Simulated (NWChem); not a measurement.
```json
[
 {"": "A", "SMILES": "C#C[SiH2]N=C=O", "formula": "C3H3NOSi", "geometry optimised at": "PBE0/def2-SVP"},
 {"": "B", "SMILES": "O[SiH](CF)O", "formula": "CH5FO2Si", "geometry optimised at": "PBE0/def2-SVP"},
 {"": "C", "SMILES": "N#CC1=C[SiH2]O1", "formula": "C3H3NOSi", "geometry optimised at": "PBE0/def2-SVP"},
 {"": "D", "SMILES": "C[Si](O)(O)F", "formula": "CH5FO2Si", "geometry optimised at": "PBE0/def2-SVP"}
]
```

Rank by dipole moment, lowest first, as NWChem gives it at B3LYP/def2-TZVP. Flexible species stand in one conformer each, which need not be the lowest.

D (1.21 D), B (1.74 D), A (2.34 D), C (4.60 D)
